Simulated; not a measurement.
C3H7ClSi can be A, `C[Si@H]1C[C@H]1Cl`, or B, `C=C([SiH3])CCl`.

Gas-phase electronic energies from the program, PBE0-D4/def2-TZVP geometries. CCSD(T)/CBS is the MP2 limit (def2-TZVPP, def2-QZVPP) plus CCSD(T) − MP2 in def2-TZVPP, frozen cores. Functionals use def2-TZVPP. B3LYP here is the variant with VWN-RPA as its local correlation; programs differ in this. Each species was taken in one conformer, which may not be the lowest.

(1) Which is lower in electronic energy at CCSD(T)/CBS, and by how much? (Best estimate.)

(2) Give E(B) − E(A) in kcal/mol with r2SCAN-D4, HF/def2-TZVPP, B3LYP-D4, PBE0-D4, CCSD(T)/def2-TZVPP, ωB97M-V, B2PLYP. (An estimate is asked.)

Largest T1 diagnostic: 0.011.

Results:

(1) The program gave: B, by 0.3 kcal/mol. So small a gap doesn't settle the order.

(2) Computed: r2SCAN-D4 3.5, HF/def2-TZVPP -7.7, B3LYP-D4 -1.8, PBE0-D4 4.1, CCSD(T)/def2-TZVPP -1.2, ωB97M-V 2.0, B2PLYP -0.9. The order is the other way round with r2SCAN-D4, PBE0-D4, ωB97M-V.

In def2-TZVPP, CCSD(T) changes the Hartree–Fock value by +6.5 kcal/mol (the triples alone add +0.2 kcal/mol) and MP2 changes it by +9.2 kcal/mol.

Wall-clock times of runs on species here (12 atoms): PBE0-D4/def2-TZVPP single point (2 runs), 3.8 to 4.3 s each; CCSD(T)/def2-TZVPP single point (2 runs), 3.3 to 4 min each. They ran on 4 threads of AMD EPYC 7R43 or Arm Neoverse V1. The hosts were shared with other jobs. The program was a development build.
